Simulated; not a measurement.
Program: an electronic-structure code. Geometries: PBE0-D4/def2-TZVP. ΔE: electronic, gas phase. CCSD(T)/CBS adds triple-zeta CCSD(T) − MP2 to the extrapolated MP2 energy (def2 sets, frozen cores). Functionals use def2-TZVPP. B3LYP here is the variant with VWN-RPA as its local correlation; programs differ in this. For Ge, Se outer-core shells are correlated without core-valence functions, which leaves a few kJ/mol of doubt a bond. Scalar relativity is left out up to krypton. One conformer a species, not always the lowest.

Reaction (formal exchange of groups at the Se–Ge bond): `C[O][GeH]([CH3])[SeH]` + `F[SiH]1CO1` → `F[Si]1([SeH])CO1` + `C[O][GeH2][CH3]`

(1) Is it downhill or uphill in electronic energy at CCSD(T)/CBS, and by how much? (Best estimate.)

(2) What do these levels give: PBE-D4, r2SCAN-D4, B3LYP, CCSD/def2-TZVPP, CCSD(T)/def2-TZVPP, HF/def2-QZVPP? (An estimate is asked.)

Largest T1 diagnostic among the species: 0.013.

Answers

(1) The calculation gave: Uphill: ΔE = +0.06 eV.

(2) Computed: PBE-D4 0.05, r2SCAN-D4 0.04, B3LYP 0.05, CCSD/def2-TZVPP 0.08, CCSD(T)/def2-TZVPP 0.08, HF/def2-QZVPP 0.07 eV.

Wall-clock times of runs on species here: PBE0-D4/def2-TZVP vibrational analysis (2 runs), 62 to 90 s each. They ran on 2 to 4 threads of Arm Neoverse V2 or Intel Xeon 6975P-C. Shared hosts; development build.
